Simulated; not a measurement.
Db+, configuration [Rn] 5f14 6d2 7s2. Calculated with a radial shooting solver on a logarithmic mesh with Libxc functionals: scalar-relativistic Kohn-Sham, PBE, spin-polarised, spherical densities, finite nucleus; open shells are filled with parallel spins first (spin-orbit coupling, left out, can overturn this in heavy ions); Fermi nuclear charge, rms radius 5.96 fm (estimated from 0.836 A^(1/3) + 0.57 fm); hard spherical wall at 2 bohr.

Unscreened Slater integrals over Kohn-Sham orbitals (hartree). They are taken over the spin-up orbitals. Empty in this configuration: 6f.

integral,value
"F0(7s,7s)",0.71643
"F0(7s,6d)",0.71034
"G2(7s,6d)",0.16783
"F0(7s,5f)",0.82128
"G3(7s,5f)",0.11246
"F0(7s,6p)",0.72751
"G1(7s,6p)",0.11222
"F0(7s,6f)",0.72709
"G3(7s,6f)",0.20593
"F0(6d,6d)",0.71625
"F2(6d,6d)",0.40950
"F4(6d,6d)",0.29763
"F0(6d,5f)",0.80557
"F2(6d,5f)",0.34816
"F4(6d,5f)",0.20809
"G1(6d,5f)",0.15613
"G3(6d,5f)",0.14874
"G5(6d,5f)",0.12370
"F0(6d,6p)",0.73342
"F2(6d,6p)",0.41624
"G1(6d,6p)",0.48474
"G3(6d,6p)",0.32809
"F0(6d,6f)",0.72397
"F2(6d,6f)",0.37215
"F4(6d,6f)",0.26057
"G1(6d,6f)",0.41201
"G3(6d,6f)",0.27489
"G5(6d,6f)",0.21273
"F0(5f,5f)",1.0244
"F2(5f,5f)",0.52524
"F4(5f,5f)",0.34796
"F6(5f,5f)",0.25721
"F0(5f,6p)",0.83736
"F2(5f,6p)",0.38747
"G2(5f,6p)",0.22461
"G4(5f,6p)",0.17850
"F0(5f,6f)",0.84161
"F2(5f,6f)",0.35440
"F4(5f,6f)",0.21103
"F6(5f,6f)",0.14762
"G0(5f,6f)",0.10891
"G2(5f,6f)",0.15289
"G4(5f,6f)",0.13439
"G6(5f,6f)",0.11247
"F0(6p,6p)",0.75581
"F2(6p,6p)",0.43993
"F0(6p,6f)",0.73951
"F2(6p,6f)",0.36873
"G2(6p,6f)",0.24542
"G4(6p,6f)",0.18842
"F0(6f,6f)",0.74499
"F2(6f,6f)",0.36541
"F4(6f,6f)",0.25707
"F6(6f,6f)",0.20259

Derived for the open shells (J is the average intra-shell exchange parameter used in DFT+U). 6d: Racah B = F2/49 - 5 F4/441 = 0.004983 hartree, C = 35 F4/441 = 0.02362 hartree, C/B = 4.74, F4/F2 = 0.727, J = (F2 + F4)/14 = 0.05051 hartree.

The run behind this took 0.43 s on one thread (processor not recorded).
